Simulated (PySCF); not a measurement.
HBrOPb, singlet, geometry from GFN2-xTB (such geometries of metal compounds can be far from the true shape) (core potentials on Pb).

PySCF was given this input:
```python
from pyscf import gto, scf, dft, solvent

mol = gto.Mole()
mol.atom = '''
    Pb   -0.075698   -0.404766    0.574103
    Br    0.381600    1.437561   -1.123806
    O    -0.760757   -1.803934   -0.877925
    H    -1.062676   -2.692345   -0.719858
'''
mol.basis = 'def2-svp'
mol.ecp = {'Pb': 'def2-svp'}
mol.charge = 0
mol.spin = 0
mol.verbose = 4
mol.build()

mf = dft.RKS(mol)
mf.xc = 'b3lyp'
mf = mf.PCM()
mf.with_solvent.method = 'IEF-PCM'
mf.with_solvent.eps = 78.3553
mf.kernel()
```

Estimate the dipole moment that B3LYP/def2-SVP, IEF-PCM(water) (PySCF) returns for this input.

6.39 D

What is the computed nuclear repulsion energy (B3LYP/def2-SVP, IEF-PCM(water))?

259.5372 Eh

What is the computed HOMO-LUMO gap (B3LYP/def2-SVP, IEF-PCM(water))?

4.79 eV
